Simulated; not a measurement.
Compare A (`CB[C@@H]1O[C@@H]1N`) with its isomer B (`BCO/C=N/C`).

Program: an electronic-structure code. Geometries: PBE0-D4/def2-TZVP. ΔE: electronic, gas phase. CCSD(T)/CBS is the MP2 limit (def2-TZVPP, def2-QZVPP) plus CCSD(T) − MP2 in def2-TZVPP, frozen cores. Functionals use def2-TZVPP. B3LYP here is the variant with VWN-RPA as its local correlation; programs differ in this. One conformer a species, not always the lowest. Close contacts that the SMILES don't draw, and that count in the energies: N···B 1.74 Å in `CB[C@@H]1O[C@@H]1N`.

A:

Z-matrix (Å, degrees):
```
C
B 1 1.595
H 1 1.095 2 109.7
H 1 1.098 2 113.9 3 -119.1
H 1 1.095 2 112.5 3 118.1
C 2 1.619 1 116.0 3 80.7
N 2 1.739 1 107.8 3 171.4
H 2 1.208 1 117.0 3 -64.9
C 6 1.457 2 91.9 1 103.7
O 6 1.468 2 107.5 1 158.8
H 6 1.084 2 135.9 1 -42.0
H 7 1.015 2 119.8 1 132.8
H 7 1.014 2 111.9 1 1.7
H 9 1.086 6 134.3 2 -145.2
```

B:

Z-matrix (Å, degrees):
```
C
O 1 1.425
B 1 1.544 2 113.5
H 1 1.101 2 109.9 3 -123.8
H 1 1.101 2 110.0 3 123.7
C 2 1.335 1 116.2 3 -180.0
H 3 1.196 1 117.3 2 -179.9
H 3 1.194 1 122.5 2 0.1
N 6 1.256 2 124.4 1 0.0
H 6 1.096 2 110.3 1 -180.0
C 9 1.439 6 117.5 2 -180.0
H 11 1.093 9 109.7 6 -121.5
H 11 1.100 9 113.8 6 -0.0
H 11 1.093 9 109.7 6 121.4
```

Task: Which isomer does CCSD(T)/CBS put lower? Give the gap. (Estimate.)

Result: The calculation gave: A, by 27.9 kJ/mol.

Task: Give E(B) − E(A) in kJ/mol with r2SCAN-D4, B2PLYP, PBE-D4, B3LYP-D4, ωB97M-V, CCSD/def2-TZVPP, CCSD(T)/def2-TZVPP. (Estimate.)

Result: Computed: r2SCAN-D4 27.2, B2PLYP 6.4, PBE-D4 34.9, B3LYP-D4 -0.5, ωB97M-V 28.4, CCSD/def2-TZVPP 20.9, CCSD(T)/def2-TZVPP 26.4. None reverses the order clearly.

Largest T1 diagnostic: 0.013.

In def2-TZVPP, CCSD(T) changes the Hartree–Fock value by +67.6 kJ/mol (the triples alone add +5.5 kJ/mol) and MP2 changes it by +81.1 kJ/mol. From PBE to PBE0 (25 % exact exchange), in def2-TZVPP and without D4, E(B) − E(A) moves by +4.4 kJ/mol.

Wall times of runs on species here (14 atoms): PBE-D4/def2-TZVPP single point (2 runs), 2 to 3.4 s each; r2SCAN-D4/def2-TZVPP single point (2 runs), 2.7 to 6.5 s each; wB97M-V/def2-TZVPP single point (2 runs), 7 to 15 s each; B97M-V/def2-TZVPP single point, 12 s; PBE0-D4/def2-TZVP relaxation (2 runs), 34 to 39 s each; CCSD(T)/def2-TZVPP single point (2 runs), 3.8 to 17 min each. They ran on 4 threads of Arm Neoverse V2 or Intel Xeon 6975P-C. The hosts were shared, and the program was a development build.
